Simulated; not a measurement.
A set of 12 reactions (redistribution), with CCSD(T)/CBS values in kJ/mol:

```
                                                                                        reaction      ΔE
                                                     `BN(C)BC` + `CC#CBO` → `BC#CBO` + `CBN(C)C`    92.8
                   `CC(=O)[O][GeH3]` + `CB[SiH](O)[SiH3]` → `O[SiH]([SiH3])[GeH3]` + `CBOC(C)=O`  -117.2
                 `C[B](N)[GaH2]` + `O[SiH]([SiH3])[TeH]` → `CB(N)[TeH]` + `O[SiH]([SiH3])[GaH2]`   -10.0
`[CH3][Ti]([OH])([OH])[Cl]` + `CC1(O)C[SiH2]1` → `[CH3][Ti]([OH])([OH])[OH]` + `CC1(Cl)C[SiH2]1`    10.5
                                        `[NH2][Cd][OH]` + `FB(F)Br` → `[NH2][Cd][Br]` + `OB(F)F`  -205.8
                     `Cl[SiH2][SiH2][GeH3]` + `N[SiH2]S` → `[SiH3][SiH2]Cl` + `N[SiH2][S][GeH3]`   -27.5
                                           `CB1O[SiH2]1` + `NB(N)Cl` → `ClB1O[SiH2]1` + `CB(N)N`    18.4
                           `BC[SiH2][NH][AlH2]` + `O[SiH2]S` → `BC[SiH2]S` + `O[SiH2][NH][AlH2]`    -4.8
                 `[NH2][GeH2][Cl]` + `C#C[CH](O)[GeH3]` → `C#[C][GeH2][NH2]` + `O[CH](Cl)[GeH3]`    91.2
                  `C=C[CH2][InH2]` + `O[SiH2]S[SiH2]Cl` → `C=C[CH2][InH][Cl]` + `O[SiH2]S[SiH3]`   -34.1
                           `CB[TeH]` + `[NH2][AlH][CH2][SiH3]` → `[SiH3][CH2][AlH][TeH]` + `CBN`   -91.1
                                       `C[S][SnH2][S]C` + `[SiH3]S` → `C[S][SnH3]` + `CS[SiH2]S`     0.9
```

Calculated with an electronic-structure code (gas phase, PBE0-D4/def2-TZVP geometries, no zero-point term in ΔE). CBS: MP2 limit from def2 TZ/QZ plus the TZ coupled-cluster correction, frozen cores. This one scheme is used for every species. DFT in def2-TZVPP. B3LYP here is the variant with VWN-RPA as its local correlation; programs differ in this. def2 core potentials past Kr. For Br, Cd, Ga, Ge, In, Sn, Te, Ti outer-core shells are correlated without core-valence functions, which leaves a few kJ/mol of doubt a bond. Scalar relativity is left out up to krypton. One conformer a species, not always the lowest.

**Question.** Give the mean, mean absolute and largest difference (level minus CCSD(T)/CBS, kJ/mol) for: PBE-D4, r2SCAN-D4, PBE0-D4, B3LYP-D4, ωB97X-V, ωB97M-V, PBE, r2SCAN, PBE0, SCS-MP2/def2-TZVPP, CCSD/def2-TZVPP, HF/def2-QZVPP, SCS-MP2/def2-QZVPP, HF/CBS(def2). (An estimate is asked.)

**Answer.** The calculation gave: 
```json
{"level": "PBE-D4", "mean": "2.0", "mean absolute": "5.9", "largest": "16.5"}
{"level": "r2SCAN-D4", "mean": "1.3", "mean absolute": "4.4", "largest": "10.4"}
{"level": "PBE0-D4", "mean": "0.2", "mean absolute": "4.6", "largest": "10.6"}
{"level": "B3LYP-D4", "mean": "-0.3", "mean absolute": "3.1", "largest": "8.7"}
{"level": "ωB97X-V", "mean": "-0.2", "mean absolute": "2.7", "largest": "-7.3"}
{"level": "ωB97M-V", "mean": "-0.2", "mean absolute": "2.8", "largest": "-8.0"}
{"level": "PBE", "mean": "1.4", "mean absolute": "5.5", "largest": "15.7"}
{"level": "r2SCAN", "mean": "1.1", "mean absolute": "4.4", "largest": "10.6"}
{"level": "PBE0", "mean": "-0.4", "mean absolute": "4.8", "largest": "10.2"}
{"level": "SCS-MP2/def2-TZVPP", "mean": "-0.3", "mean absolute": "2.7", "largest": "-7.5"}
{"level": "CCSD/def2-TZVPP", "mean": "-1.5", "mean absolute": "2.3", "largest": "-6.2"}
{"level": "HF/def2-QZVPP", "mean": "-6.5", "mean absolute": "11.4", "largest": "-46.9"}
{"level": "SCS-MP2/def2-QZVPP", "mean": "0.1", "mean absolute": "2.3", "largest": "-7.6"}
{"level": "HF/CBS(def2)", "mean": "-6.4", "mean absolute": "11.4", "largest": "-46.6"}
```

The largest T1 diagnostic in the set is 0.023, for `[CH3][Ti]([OH])([OH])[OH]` (customary mark 0.02).

CCSD(T)/CBS is a level of theory with its own doubt, and the functionals carry their triple-zeta basis error, so these figures describe this set and don't rank the functionals.

Wall times of runs on species here (4 to 15 atoms): PBE-D4/def2-TZVPP single point (48 runs), 0.8 to 10 s each on 2 to 4 threads, plus one NVIDIA H100 GPU for one of the runs; B3LYP-D4/def2-TZVPP single point (48 runs), 1.1 to 15 s each on 2 to 4 threads, plus one NVIDIA H100 GPU for one of the runs; B97M-V/def2-TZVPP single point (36 runs), 1.9 to 20 s each on 2 to 4 threads; MP2/def2-QZVPP single point (46 runs), 3.7 to 70 s each on 2 to 4 threads, plus one NVIDIA H100 GPU for 3 of the runs; CCSD(T)/def2-QZVPP single point (2 runs), 6.5 to 68 s each on 2 to 4 threads, plus one NVIDIA H100 GPU for one of the runs; PBE0-D4/def2-TZVP vibrational analysis (36 runs), 20 s to 6.4 min each on 2 to 4 threads, plus one NVIDIA H100 GPU for one of the runs. They ran on various AMD EPYC, Arm Neoverse and Intel Xeon processors (where recorded). Some hosts and some GPUs were shared with other jobs. The program was a development build.
